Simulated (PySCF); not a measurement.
**Telling isomers of C6H9N3O apart by NMR**

[PySCF: GIAO PBE0/pcSseg-1 shieldings; geometry from GFN2-xTB; equivalent nuclei averaged; no solvent; non-relativistic Hamiltonian; a single conformation]

Referencing at the same level of theory: 1H (σ = 31.72 ppm), 13C (σ = 186.93 ppm) against TMS. Where no couplings were computed, multiplicities follow the n + 1 count of equivalent neighbours, and m marks all less simple cases (inequivalent or close neighbours, rings, F or P nearby). Shifts are as computed. Against solution values, carbons near 30 ppm lie about +3 ppm off and those near 130 ppm about +5 ppm. Of 1211 compounds with measured shifts, 218 miss one by over three times the rms of a fit or turn the order of signals round; such compounds aren't used in these exercises.

(1) Tabulate the signals of `C=CCn1ncc(OC)n1`, `C=Cc1c(OC)nnn1C`, `C=Cn1nnc(C)c1OC`, `C=Cn1nnc(OC)c1C`, `CCn1cc(C(C)=O)nn1` and their relative energies.

(2) What is the quickest way to tell C=Cn1nnc(C)c1OC from C=Cn1nnc(OC)c1C?

(3) What is the quickest way to tell C=Cc1c(OC)nnn1C from CCn1cc(C(C)=O)nn1?

(4) What is the quickest way to tell C=Cc1c(OC)nnn1C from C=Cn1nnc(C)c1OC?

Answers

(1) 
```json
{"SMILES": "C=CCn1ncc(OC)n1", "carbon types": "1×C 2×CH 2×CH2 1×CH3", "δC": "168.6, 144.5, 124.6, 124.4, 61.0, 57.8", "δH": "7.17 (s, 1H), 6.42 (m, 1H), 5.61 (m, 1H), 5.46 (m, 1H), 4.85 (d, 2H), 4.06 (s, 3H)", "E rel. (kcal/mol)": "28.9"}
{"SMILES": "C=Cc1c(OC)nnn1C", "carbon types": "2×C 1×CH 1×CH2 2×CH3", "δC": "166.9, 126.4, 124.4, 122.1, 58.0, 35.9", "δH": "6.77 (m, 1H), 6.40 (m, 1H), 5.66 (m, 1H), 4.37 (s, 3H), 4.05 (s, 3H)", "E rel. (kcal/mol)": "26.9"}
{"SMILES": "C=Cn1nnc(C)c1OC", "carbon types": "2×C 1×CH 1×CH2 2×CH3", "δC": "155.4, 131.4, 123.2, 107.8, 58.8, 13.9", "δH": "7.04 (m, 1H), 6.60 (m, 1H), 5.22 (m, 1H), 4.30 (s, 3H), 2.72 (s, 3H)", "E rel. (kcal/mol)": "33.0"}
{"SMILES": "C=Cn1nnc(OC)c1C", "carbon types": "2×C 1×CH 1×CH2 2×CH3", "δC": "165.2, 132.7, 118.8, 109.8, 58.0, 8.1", "δH": "7.03 (m, 1H), 6.92 (m, 1H), 5.34 (m, 1H), 4.31 (s, 3H), 2.31 (s, 3H)", "E rel. (kcal/mol)": "28.8"}
{"SMILES": "CCn1cc(C(C)=O)nn1", "carbon types": "2×C 1×CH 1×CH2 2×CH3", "δC": "197.8, 154.5, 131.3, 46.7, 30.7, 20.6", "δH": "8.09 (s, 1H), 4.52 (q, 2H), 2.87 (s, 3H), 1.51 (t, 3H)", "E rel. (kcal/mol)": "0.0"}
```

Energies are electronic energies at PBE0/pcSseg-1 on these geometries, without zero-point or thermal terms, each for the one conformer computed, which needn't be the lowest.

(2) Both give the same number of carbon signals, with the same numbers of each carbon type, so the positions decide. The first has an aromatic carbon bearing oxygen (C) at 155.4 ppm, the second an aromatic carbon bearing oxygen (C) at 165.2 ppm.

(3) Both give the same number of carbon signals, with the same numbers of each carbon type, so the positions decide. The first has a terminal =CH2 carbon at 122.1 ppm, the second an sp3 CH2 bonded to N at 46.7 ppm. Their most deshielded carbons lie at 166.9 and 197.8 ppm. In the proton spectra the most deshielded non-exchanging signals are 6.77 (m, 1H) and 8.09 (s, 1H).

(4) Both give the same number of carbon signals, with the same numbers of each carbon type, so the positions decide. The first has a methyl carbon bonded to N (CH3) at 35.9 ppm, the second a methyl carbon on an aromatic ring (CH3) at 13.9 ppm. Their most deshielded carbons lie at 166.9 and 155.4 ppm.

Run times: 5 timed runs behind this (PBE0/pcSseg-1 NMR shielding; inputs of 19 atoms) needed 40 s to 2.4 min of wall time each (median 70 s), on one thread of AMD EPYC 7R43 (where recorded). Some hosts were shared, so the times are rough.
